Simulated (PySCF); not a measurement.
Calculation: ωB97X-D3(BJ)/def2-TZVP // B3LYP-D3(BJ)/def2-TZVP (PySCF). All species are isolated molecules in the gas phase. One relaxed conformer stands for a flexible species; it need not be the lowest. Delta-SCF ions had no search for a lower state. Excitations are Tamm–Dancoff values on a coarser integration grid. The basis has no diffuse functions, so Rydberg states are missing or too high.

Reference species (SMILES): `BBCN` (neutral, multiplicity 1).

The HOMO is -9.12 eV and the vertical ionisation energy (Delta-SCF) comes out as 9.15 eV. The HOMO–LUMO gap comes out as 9.57 eV. The T1 excitation (TDA) comes out as 4.18 eV.

After one change: the HOMO drops by 1.10 eV; the vertical ionisation energy (Delta-SCF) rises by 0.92 eV; the HOMO–LUMO gap rises by 1.31 eV; the T1 excitation (TDA) decreases by 0.10 eV.

Task: What was changed between the two runs? The new species is one of these.
A) `BC(B)N`
B) `BNBC` (B–N–B–C torsion 180°)
C) `BN(B)C`
D) `BBNC`

Result: D, `BBNC`
